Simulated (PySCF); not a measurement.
CHBrClF, SMILES F[C@H](Cl)Br. Heavy atoms are numbered as in [C@@H:1]([F:2])([Cl:3])[Br:4]. Hydrogens are named by the atom that carries them.

Coordinates come from a B3LYP-D3(BJ)/def2-SVP optimisation.

Computed with M06-2X/def2-TZVPD (PySCF).

Mulliken values depend strongly on the basis, most of all with diffuse functions as here. ESP charges are fitted to the potential on shells at 1.4 to 2.0 van der Waals radii. Atomic charges (e), one atom of each kind:

| atom | meta-Löwdin | Mulliken | IAO | ESP fit |
|---|---|---|---|---|
| C1 (CH) | 0.21 | 0.22 | 0.14 | -0.41 |
| F2 | [?] | -0.19 | -0.27 | 0.03 |
| Cl3 | -0.05 | -0.16 | -0.04 | 0.04 |
| Br4 | [?] | -0.14 | -0.02 | 0.03 |
| H on C1 | [?] | 0.27 | 0.19 | 0.32 |

### Question
Complete the blanks. (Estimate from the structure and the level; the computed values follow.)

### Answer

- F2, meta-Löwdin: -0.25
- Br4, meta-Löwdin: -0.05
- H on C1, meta-Löwdin: 0.15
